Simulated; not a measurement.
Species: Fr XLIX. Configuration: [Kr] 4d3.

All-electron calculation, scalar-relativistic Kohn-Sham, LB94 model potential, spin-polarised, spherical densities, finite nucleus; open shells are filled with parallel spins first (spin-orbit coupling, left out, can overturn this in heavy ions); Fermi nuclear charge, rms radius 5.6951 fm. Program: a radial shooting solver on a logarithmic mesh with Libxc functionals.

Energy parts (eV):
kinetic: 716082.48
electron-nucleus: -1448353.12
Hartree: 125425.41
(The LB94 potential has no energy functional, so no total or exchange-correlation energy is given.)

Orbitals (lengths in bohr, moments of r in powers of bohr; <r^-3> diverges for s and p1/2):
| orbital | occ. | eigenvalue (eV) | <r^-3> |
|---|---|---|---|
| 1s down | 1 | -104059.2 | - |
| 1s up | 1 | -104059.0 | - |
| 2s up | 1 | -21046.93 | - |
| 2s down | 1 | -21045.63 | - |
| 2p up | 3 | -18181.63 | 37850 |
| 2p down | 3 | -18180.72 | 37860 |
| 3s up | 1 | -6960.359 | - |
| 3s down | 1 | -6959.587 | - |
| 3p up | 3 | -6147.848 | 9226 |
| 3p down | 3 | -6147.127 | 9209 |
| 3d up | 5 | -5399.359 | 1079 |
| 3d down | 5 | -5397.044 | 1077 |
| 4s up | 1 | -3203.817 | - |
| 4s down | 1 | -3197.938 | - |
| 4p up | 3 | -2907.188 | 3009 |
| 4p down | 3 | -2900.832 | 3022 |
| 4d up | 3 | -2612.516 | 346.1 |
| 4d down | 0 | -2606.713 | 348.4 |

The highest occupied level is 4d up at -2612.5 eV. For comparison, the ionisation energy in NIST's Atomic Spectra Database is 2631 eV (theoretical). In exact Kohn-Sham theory the highest level is minus the ionisation energy, but local and semilocal functionals leave it too shallow, through self-interaction and a potential that decays too fast; potentials with the right tail come closer. Spin moment in Bohr magnetons: 3. Summed over all electrons, <r^2> = 1.889 bohr^2, which gives a Langevin (diamagnetic) susceptibility term of -1.5 x 10^-6 cm^3/mol. The electron density at the nucleus is 4.466e+06 e/bohr^3 (large components only). The density falls to 0.001 e/bohr^3 at r = 0.90 bohr.

Cost: the calculation behind this took 0.22 s of wall time on one thread (processor not recorded).
